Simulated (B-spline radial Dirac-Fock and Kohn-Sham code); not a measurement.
These are calculated numbers from a radial B-spline solver; the model is relaxed Dirac-Fock hole states (ΔSCF) with Breit and QED corrections and a finite nucleus. Free atoms and ions in their tabulated ground configurations, energies from the vacuum level.

Task: Order these levels by binding energy, lowest first.
A. Rf³⁺ 1s
B. Fm 1s
C. Sg⁴⁺ 1s
D. Cf⁶⁺ 1s
E. Ts 1s
F. Rn 1s

Result: F (98398.0 eV), D (135031.6 eV), B (141923.3 eV), A (156835.3 eV), C (164785.9 eV), E (215422.5 eV).
